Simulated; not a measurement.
Reaction (formal exchange of groups at a B–Al bond): `[BH2][AlH][O]C` + `C[SiH](N)Cl` → `BC[SiH](N)Cl` + `C[O][AlH2]`

Program: an electronic-structure code. Geometries: PBE0-D4/def2-TZVP. ΔE: electronic, gas phase. CCSD(T)/CBS is the MP2 limit (def2-TZVPP, def2-QZVPP) plus CCSD(T) − MP2 in def2-TZVPP, frozen cores. DFT in def2-TZVPP. B3LYP here is the variant with VWN-RPA as its local correlation; programs differ in this. One conformer a species, not always the lowest.

**Question.** Is it downhill or uphill in electronic energy at CCSD(T)/CBS, and by how much? (Best estimate.)

**Answer.** The program gave: Downhill: ΔE = -50.0 kJ/mol.

**Question.** What do these levels give: PBE-D4, r2SCAN-D4, PBE0-D4, B3LYP-D4, B2PLYP, PBE, r2SCAN, B3LYP, HF/def2-TZVPP, MP2/def2-TZVPP, SCS-MP2/def2-QZVPP, HF/CBS(def2)? (Best estimate.)

**Answer.** The calculation gave: PBE-D4 -49.1, r2SCAN-D4 -52.9, PBE0-D4 -49.4, B3LYP-D4 -51.4, B2PLYP -50.9, PBE -46.3, r2SCAN -52.2, B3LYP -46.8, HF/def2-TZVPP -45.0, MP2/def2-TZVPP -58.5, SCS-MP2/def2-QZVPP -54.3, HF/CBS(def2) -45.3 kJ/mol.

Largest T1 diagnostic among the species: 0.012.

The D4 term adds −4.6 kJ/mol with B3LYP and −2.4 kJ/mol with PBE0; it sums over pairs of atoms, weighted by their polarisabilities, and B3LYP, whose exchange is more repulsive, gets the larger term. In def2-TZVPP, CCSD(T) changes the Hartree–Fock value by −5.0 kJ/mol (the triples alone add −1.9 kJ/mol) and MP2 changes it by −13.5 kJ/mol.

Wall times of runs on species here (8 to 12 atoms): PBE-D4/def2-TZVPP single point (4 runs), 0.85 to 3 s each on 2 to 4 threads; PBE0-D4/def2-TZVP vibrational analysis (3 runs), 27 s to 2.2 min each on 2 to 4 threads, plus one NVIDIA H100 GPU for one of the runs. They ran on various AMD EPYC and Arm Neoverse processors. The hosts and some GPUs were shared with other jobs. The program was a development build.
